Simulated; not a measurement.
Values are calculated unless marked as measured or tabulated.
Species: Md II. Configuration: [Rn] 5f13 7s1.

Level of theory: scalar-relativistic Kohn-Sham, PBE, spin-polarised, spherical densities, point nucleus; open shells are filled with parallel spins first (spin-orbit coupling, left out, can overturn this in heavy ions) (a radial shooting solver on a logarithmic mesh with Libxc functionals).

Energy parts (eV):
total: -970188.46
kinetic: 1199848.12
electron-nucleus: -2510195.17
Hartree: 355434.21
exchange-correlation: -15275.62

Orbitals (lengths in bohr, moments of r in powers of bohr):
orbital  occ.  eigenvalue (eV)      <r>
1s up       1        -146699.6  0.01176
1s down     1        -146699.6  0.01176
2s up       1        -28467.17  0.04938
2s down     1        -28467.16  0.04938
2p up       3        -22701.27  0.04751
2p down     3        -22701.26  0.04751
3s up       1        -7396.896   0.1278
3s down     1        -7396.750   0.1278
3p up       3        -5832.180   0.1346
3p down     3        -5832.023   0.1346
3d up       5        -4682.405   0.1231
3d down     5        -4682.279   0.1231
4s up       1        -1985.947   0.2743
4s down     1        -1985.850   0.2743
4p up       3        -1477.824   0.3003
4p down     3        -1477.743   0.3003
4d up       5        -1039.647   0.3102
4d down     5        -1039.556   0.3102
4f up       7        -599.3796   0.2995
4f down     7        -599.2371   0.2995
5s up       1        -462.3659   0.5553
5s down     1        -461.9419   0.5551
5p up       3        -299.3011   0.6322
5p down     3        -298.7629   0.6320
5d up       5        -148.6801   0.7295
5d down     5        -148.0608   0.7293
6s up       1         -69.2232    1.226
6s down     1         -68.6609    1.227
6p up       3         -32.4221    1.584
6p down     3         -31.9086    1.581
5f up       7         -12.5878    1.084
5f down     6         -11.9567    1.084
7s up       1         -10.0322    3.431
7s down     0          -9.1451    3.394

The highest occupied level is 7s up at -10.032 eV. The density falls to 0.001 e/bohr^3 at r = 4.30 bohr.

Run time: the run behind this took 0.5 s of wall time on one thread (processor not recorded).
